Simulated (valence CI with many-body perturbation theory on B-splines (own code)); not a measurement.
# Valence orbitals of Fr LVII

Level of theory: relativistic CI+MBPT: three valence electrons over a frozen Dirac-Fock core [Ar] 3d10, radial functions for each j: 11 s, 11 p, 9 d, 7 f, 5 g, 2 h, 1 i, with the one-electron correlation potential Σ1 (screened to all orders), the two-electron term Σ2, the three-electron term Σ3, Breit, model QED; selected single and double excitations, second order for the rest (own B-spline code, finite nucleus).

The last digits are not significant, and no measured levels were compared; by estimate large intervals hold to a few tenths of a per cent, small ones and those within an open d or f shell to about a per cent.

These are the spectroscopic orbitals of the CI (the correlating ones are not listed), shaped by the core and the other valence electrons. h is the expectation value of the core's Dirac-Fock operator, without the valence repulsion; Σ1 is computed up to l = 3 at one energy for each symmetry, that of its lowest orbital but kept below the first core excitation, so for empty shells it is not the orbital's own correlation shift; Breit and QED include the response of the core.

```
Orbital  h (hartree)  Σ1 (cm⁻¹)  Breit (cm⁻¹)  QED (cm⁻¹)  ⟨r⟩ (bohr)
  4s1/2      -143.77     -16211         29385       22422      0.3120
  5s1/2      -86.579      -6011         13323       10463      0.5184
  6s1/2      -57.854      -2950          7003        5642      0.7789
  7s1/2      -41.381      -1692          4187        3397       1.091
  4p1/2       -138.9     -17606         46072        2264      0.3068
  5p1/2      -84.189      -6558         21043        1069      0.5181
  6p1/2      -56.522      -3269         11223         588      0.7817
  7p1/2      -40.566      -1890          6768         358       1.098
  4p3/2      -130.03     -14239         25016        3676      0.3293
  5p3/2       -79.98      -5702         11657        1751      0.5466
  6p3/2      -54.193      -2931          7104         971      0.8163
  7p3/2      -39.143      -1724          4324         594       1.138
  4d3/2      -122.83     -16926         20876        -876      0.3146
  5d3/2      -76.508      -6574          9871        -381      0.5382
  6d3/2       -52.26      -3355          5440        -202      0.8137
  4d5/2      -120.96     -15604         13349        91.4      0.3205
  5d5/2      -75.594      -6056          6048        80.7      0.5455
  6d5/2      -51.743      -3094          3349        55.4      0.8225
  4f5/2       -113.4     -16067          9219        -703      0.2875
  5f5/2      -72.206      -5294          3927        -334      0.5196
  4f7/2      -112.85     -15077          4238        -301      0.2901
  5f7/2      -71.899      -4990          1856        -129      0.5227
  5g7/2      -70.067                      500       -90.1      0.4716
  5g9/2      -69.936                     47.8         4.1      0.4731
```

Among the shells of the start configuration 4s2 4p1, Σ1 is largest in size for 4p1/2, where it is 0.058 % of h.

Lowest root of each symmetry, sizes in configuration state functions:

| J | Parity | Roots | Reference | Variational | Second order | Change by selected CI (cm⁻¹) | Change by second order (cm⁻¹) |
| --- | --- | --- | --- | --- | --- | --- | --- |
| 1/2 | even | 8 | 44 | 7357 | 6184 | -3448 | 0 |
| 3/2 | even | 12 | 71 | 12596 | 11507 | -2055 | -1 |
| 5/2 | even | 13 | 76 | 16136 | 17628 | -2885 | -1 |
| 7/2 | even | 7 | 59 | 14614 | 20774 | -5524 | -3 |
| 9/2 | even | 3 | 41 | 10610 | 17420 | -6290 | -4 |
| 11/2 | even | 1 | 18 | 4795 | 13425 | -3939 | -3 |
| 1/2 | odd | 7 | 47 | 6325 | 5438 | -3447 | 0 |
| 3/2 | odd | 12 | 77 | 11135 | 9756 | -3211 | 0 |
| 5/2 | odd | 11 | 78 | 13092 | 16938 | -3284 | -1 |
| 7/2 | odd | 7 | 65 | 12494 | 18282 | -3648 | -2 |
| 9/2 | odd | 2 | 43 | 8608 | 14349 | -1948 | -4 |

Cost: the calculation behind this took 3.6 min of wall time on one thread of Intel Xeon Platinum 8259CL (Skylake/Cascade Lake). The host was shared, so the time is rough.
